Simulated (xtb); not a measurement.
I4Zr, charge +2, singlet, geometry from GFN2-xTB of the parent state (such geometries of metal compounds can be far from the true shape) (a state made from the parent by changing its charge); xtb with GFN0-xTB.

Input for xtb:
```
$ xtb mol.xyz --gfn 0 --chrg 2 --uhf 0 --json

# file mol.xyz
5

Zr    -0.00000000     0.00000000    -0.00000000
I      2.18545725    -0.64946479    -1.61123517
I      0.86527892     0.40345503     2.62347539
I     -1.19847694     2.33403420    -0.95396228
I     -1.85225923    -2.08802445    -0.05827794
```

Task: What does xtb print? Leave out banner, timings and long lists.

Result: 
```
   ID    Z sym.   atoms
    1   40 Zr     1
    2   53 I      2-5

           -------------------------------------------------
          |                Calculation Setup                |
           -------------------------------------------------

           -------------------------------------------------
          |                 G F N 0 - x T B                 |
           -------------------------------------------------

          ...................................................
          :                      SETUP                      :
          :.................................................:
          :  # basis functions                  50          :
          :  # atomic orbitals                  45          :
          :  # shells                           15          :
          :  # electrons                        30          :
          :  electronic temp.          300.0000000     K    :
          :  accuracy                    1.0000000          :
          :  -> integral cutoff          0.2500000E+02      :
          :  -> integral neglect         0.1000000E-07      :
          ...................................................

         :::::::::::::::::::::::::::::::::::::::::::::::::::::
         ::                     SUMMARY                     ::
         :::::::::::::::::::::::::::::::::::::::::::::::::::::
         :: total energy             -11.845809238887 Eh    ::
         :: gradient norm              0.050978516556 Eh/a0 ::
         :: HOMO-LUMO gap              0.000000000500 eV    ::
         ::.................................................::
         :: H0 energy                -14.834162349086 Eh    ::
         :: repulsion energy           0.053838453335 Eh    ::
         :: electrostat energy         2.936703951221 Eh    ::
         :: -> Gsolv                   0.000000000000 Eh    ::
         ::    -> Gsasa                0.000000000000 Eh    ::
         ::    -> Gshift               0.000000000000 Eh    ::
         :: dispersion energy         -0.002189294357 Eh    ::
         :: short-range corr.          0.000000000000 Eh    ::
         :: add. restraining           0.000000000000 Eh    ::
         :: total charge               2.000000000000 e     ::
         :::::::::::::::::::::::::::::::::::::::::::::::::::::

           -------------------------------------------------
          |                Property Printout                |
           -------------------------------------------------

    * Orbital Energies and Occupations

         #    Occupation            Energy/Eh            Energy/eV
      -------------------------------------------------------------
         1        2.0000           -0.6602908             -17.9674
       ...           ...                  ...                  ...
         3        2.0000           -0.6602908             -17.9674
         4        2.0000           -0.6532907             -17.7769
         5        2.0000           -0.4472441             -12.1701
         6        1.9999           -0.4366214             -11.8811
         7        1.9999           -0.4366214             -11.8811
         8        1.9999           -0.4366214             -11.8811
         9        1.9994           -0.4346744             -11.8281
        10        1.9994           -0.4346744             -11.8281
        11        1.9969           -0.4331169             -11.7857
        12        1.9969           -0.4331169             -11.7857
        13        1.9969           -0.4331169             -11.7857
        14        1.3369           -0.4276455             -11.6368
        15        1.3369           -0.4276455             -11.6368 (HOMO)
        16        1.3369           -0.4276455             -11.6368 (LUMO)
        17                         -0.2989894              -8.1359
        18                         -0.2989894              -8.1359
        19                         -0.2728855              -7.4256
        20                         -0.2728855              -7.4256
        21                         -0.2728855              -7.4256
        22                         -0.0740906              -2.0161
        23                         -0.0582218              -1.5843
        24                         -0.0582218              -1.5843
        25                         -0.0582218              -1.5843
        26                         -0.0546736              -1.4877
       ...                                ...                  ...
        45                          1.5461698              42.0734
      -------------------------------------------------------------
                  HL-Gap            0.0000000 Eh            0.0000 eV
             Fermi-level            0.0000000 Eh            0.0000 eV

     #   Z          covCN         q      C6AA      α(0)
     1  40 Zr       3.166     1.414   272.436    34.192
     2  53 I        0.794     0.146   359.577    32.756
     3  53 I        0.794     0.146   359.577    32.756
     4  53 I        0.794     0.146   359.577    32.756
     5  53 I        0.794     0.146   359.577    32.756

 Mol. C6AA /au·bohr⁶  :       8496.400649
 Mol. C8AA /au·bohr⁸  :     878513.924520
 Mol. α(0) /au        :        165.215365

Wiberg/Mayer (AO) data.
largest (>0.10) Wiberg bond orders for each atom

 ---------------------------------------------------------------------------
     #   Z sym  total        # sym  WBO       # sym  WBO       # sym  WBO
 ---------------------------------------------------------------------------
     1  40 Zr   2.762 --     4 I    0.690     5 I    0.690     2 I    0.690
                             3 I    0.690
     2  53 I    0.849 --     1 Zr   0.690
     3  53 I    0.849 --     1 Zr   0.690
     4  53 I    0.849 --     1 Zr   0.690
     5  53 I    0.849 --     1 Zr   0.690
 ---------------------------------------------------------------------------

Topologies differ in total number of bonds
Writing topology from bond orders to xtbtopo.mol

 dipole moment from electron density (au)
     X       Y       Z
  -0.0000  -0.0000  -0.0000  total (Debye):    0.000

           -------------------------------------------------
          | TOTAL ENERGY              -11.845809238887 Eh   |
          | GRADIENT NORM               0.050978516556 Eh/α |
          | HOMO-LUMO GAP               0.000000000500 eV   |
           -------------------------------------------------

normal termination of xtb
```
